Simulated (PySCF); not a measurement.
ClFZn (SMILES [F][Zn][Cl]), singlet, geometry from GFN2-xTB (such geometries of metal compounds can be far from the true shape).

PySCF was given this input:
```python
from pyscf import gto, scf, tdscf

mol = gto.M(
    atom='''
Zn    0.454175   -0.296905    0.129084
F     1.282437    0.285488   -1.263989
Cl   -1.480423    0.372809    0.441376
''',
    basis='6-31g',
    charge=0,
    spin=0,
    verbose=4,
)

mf = scf.RHF(mol)
mf.kernel()
td = mf.TDA()
td.nstates = 5
td.kernel()
td.analyze()
```

Predict the lowest excitation energy found from HF/6-31G, TDA (PySCF).

5.72 eV

What number of basis functions does HF/6-31G, TDA give?

49
